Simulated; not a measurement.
Lr XLVII, configuration [Kr] 4d10 4f11 (the NIST ground configuration). Method: non-relativistic Kohn-Sham, PBE, spin-polarised, spherical densities, point nucleus; open shells are filled with parallel spins first (spin-orbit coupling, left out, can overturn this in heavy ions); relativity is left out, which matters for an element this heavy; computed with a radial shooting solver on a logarithmic mesh with Libxc functionals.

Normalised radial functions P(r) = r R(r), r in bohr:

```
   r/bohr * 4d down (the largest magnitude, 2.11, reaches the edge; | marks zero)
0.0007179                             *
 0.000816                             *
0.0009349                             *
 0.001063                             *
 0.001208                             *
 0.001373                             *
  0.00156                             *
 0.001773                             *
 0.002015                             *
  0.00229                             *
 0.002603                             *
 0.002982                             *
 0.003389                             *
 0.003852                             *
 0.004378                             *
 0.004976                             *
 0.005656                             *
 0.006428                             *
 0.007306                             *
 0.008303                             *
 0.009513                             *
  0.01081                             *
  0.01229                             |*
  0.01397                             |*
  0.01587                             |*
  0.01804                             | *
   0.0205                             | *
   0.0233                             |  *
  0.02649                             |   *
  0.03035                             |    *
  0.03449                             |      *
   0.0392                             |       *
  0.04455                             |         *
  0.05063                             |           *
  0.05755                             |             *
  0.06541                             |               *
  0.07434                             |                *
  0.08449                             |                *
   0.0968                             |              *
     0.11                             |           *
    0.125                             |      *
   0.1421                             |*
   0.1615                       *     |
   0.1836               *             |
   0.2086         *                   |
   0.2371    *                        |
   0.2695  *                          |
   0.3088   *                         |
   0.3509      *                      |
   0.3989           *                 |
   0.4533                *            |
   0.5152                     *       |
   0.5856                        *    |
   0.6656                           * |
   0.7564                            *|
   0.8597                             *
    0.985                             *
    1.119                             *
    1.272                             *
    1.446                             *
    1.644                             *
```

4d down: eigenvalue -2799.9 eV, 1 radial node at r = 0.144 bohr, <r> = 0.293 bohr, 90 % of the charge inside 0.427 bohr.

Timing: the calculation behind this took 0.16 s of wall time on one thread (processor not recorded).
